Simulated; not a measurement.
Reactions of AlBrFH2N (`[NH2][Al]([F])[Br]`).

Computed with an electronic-structure code on PBE0-D4/def2-TZVP structures; ΔE is electronic, products minus reactants. CCSD(T)/CBS adds triple-zeta CCSD(T) − MP2 to the extrapolated MP2 energy (def2 sets, frozen cores). This one scheme is used for every species, atoms too. Open shells (•) are unrestricted, without spin–orbit coupling. Spin–orbit coupling would lower the free atoms: a little for Al, F; clearly for Br. def2 core potentials past Kr. Bonds to Br, Ge, In, Te are less sure, by a few kJ/mol each and by 10 to 20 or more in all where they break to atoms, as the def2 sets lack core-valence functions. Scalar relativity is left out up to krypton. Each species was taken in one conformer, which may not be the lowest.

| reaction | HF/CBS(def2) (kJ/mol) |
| --- | --- |
| `[NH2][Al]([F])[Br]` + H₂Te → `[NH2][Al]([F])[TeH]` + HBr | 60 |
| `[NH2][Al]([F])[Br]` + `C1=[CH][InH][S]1` → `[NH2][AlH][Br]` + `FC1=[CH][InH][S]1` | 244 |
| `[NH2][Al]([F])[Br]` + `O[SiH3]` → `[NH2][Al]([F])[O][SiH3]` + HBr | -3 |
| `[NH2][Al]([F])[Br]` + H₂O → `[NH2][Al]([OH])[Br]` + H–F | 58 |
| `[NH2][Al]([F])[Br]` + H–F → `[NH2][Al]([F])[F]` + HBr | -26 |
| `[NH2][Al]([F])[Br]` + `[OH][GeH2][TeH]` → `[NH2][Al]([F])[TeH]` + `[OH][GeH2][Br]` | 24 |
| `[NH2][Al]([F])[Br]` + CH₃OH → `C[O][Al]([F])[Br]` + NH₃ | -40 |
| `[NH2][Al]([F])[Br]` + HBr → `[F][Al]([Br])[Br]` + NH₃ | -62 |
| `[NH2][Al]([F])[Br]` + `[BH2][GeH2][PH2]` → `[NH2][Al]([F])[PH2]` + `[BH2][GeH2][Br]` | 52 |
| `[NH2][Al]([F])[Br]` → Al• + Br• + F• + 2 H• + N• | 1536 |

Q: Give the CCSD(T)/CBS values in the same order. (Estimate.)

A: the program gave: 46, 246, 3, 51, -19, 28, -38, -62, 57, 2157 kJ/mol.

Largest T1 diagnostic: 0.018, for Al•.

Wall times of runs on species here (2 to 10 atoms): PBE0-D4/def2-TZVP relaxation (22 runs), 0.76 to 52 s each on 2 to 4 threads, plus one NVIDIA H100 GPU for one of the runs; PBE0-D4/def2-TZVP vibrational analysis (22 runs), 0.8 s to 2.5 min each on 2 to 4 threads, plus one NVIDIA H100 GPU for one of the runs. They ran on various AMD EPYC, Arm Neoverse and Intel Xeon processors (where recorded). Some hosts and some GPUs were shared, so the times are rough. The program was a development build.
